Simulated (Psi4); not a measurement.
Interaction energy of F2 ··· F2 (SMILES FF and FF). Monomers: optimised at B3LYP-D3(BJ) (def2-TZVP), held rigid. Orientation: lowest of the rigid-body minima from ten starts at GFN2-xTB. R is the distance of the centres of mass, along which the second monomer moves.

- PBE/def2-TZVP, counterpoise-corrected (Psi4)
- PBE-D3(BJ)/def2-TZVP, counterpoise-corrected (Psi4)
- wB97X-D/def2-TZVP, counterpoise-corrected (Psi4)
- CCSD(T)/aug-cc-pVDZ = Psi4 1.11 with DF-CCSD(T)/aug-cc-pVDZ, frozen core, counterpoise-corrected

Interaction energies in kJ/mol; the last columns give the difference from CCSD(T):

| R / Å | PBE/def2-TZVP | PBE-D3(BJ)/def2-TZVP | wB97X-D/def2-TZVP | CCSD(T)/aug-cc-pVDZ | PBE/def2-TZVP − CCSD(T)/aug-cc-pVDZ | PBE-D3(BJ)/def2-TZVP − CCSD(T)/aug-cc-pVDZ | wB97X-D/def2-TZVP − CCSD(T)/aug-cc-pVDZ |
|---|---|---|---|---|---|---|---|
| 3.05 | 6.55 | 5.54 | 11.42 | 6.30 | 0.26 | -0.75 | 5.12 |
| 3.29 | 0.89 | 0.01 | 4.38 | 0.61 | 0.28 | -0.59 | 3.78 |
| 3.47 | -0.46 | -1.23 | 1.81 | -0.67 | 0.21 | -0.56 | 2.48 |
| 3.66 | -0.83 | -1.49 | 0.31 | -1.01 | 0.19 | -0.48 | 1.32 |
| 3.90 | -0.75 | -1.28 | -0.54 | -0.95 | 0.21 | -0.33 | 0.42 |
| 4.05 | -0.62 | -1.07 | -0.70 | -0.84 | 0.22 | -0.23 | 0.13 |
| 4.39 | -0.33 | -0.64 | -0.64 | -0.57 | 0.24 | -0.07 | -0.07 |
| 4.62 | -0.19 | -0.43 | -0.49 | -0.43 | 0.24 | 0.00 | -0.06 |
| 5.16 | -0.05 | -0.17 | -0.24 | -0.22 | 0.17 | 0.05 | -0.01 |
| 5.88 | -0.02 | -0.07 | -0.10 | -0.10 | 0.08 | 0.03 | 0.00 |
| 6.85 | -0.01 | -0.03 | -0.04 | -0.04 | 0.03 | 0.01 | 0.00 |
| 8.14 | 0.00 | -0.01 | -0.01 | -0.02 | 0.01 | 0.00 | 0.00 |

PBE/def2-TZVP is furthest from CCSD(T)/aug-cc-pVDZ at 3.29 (0.28 kJ/mol, above); its mean absolute difference over the points is 0.18 kJ/mol.

PBE-D3(BJ)/def2-TZVP is furthest from CCSD(T)/aug-cc-pVDZ at 3.05 (-0.75 kJ/mol, below); its mean absolute difference over the points is 0.26 kJ/mol.

wB97X-D/def2-TZVP is furthest from CCSD(T)/aug-cc-pVDZ at 3.05 (5.12 kJ/mol, above); its mean absolute difference over the points is 1.12 kJ/mol.
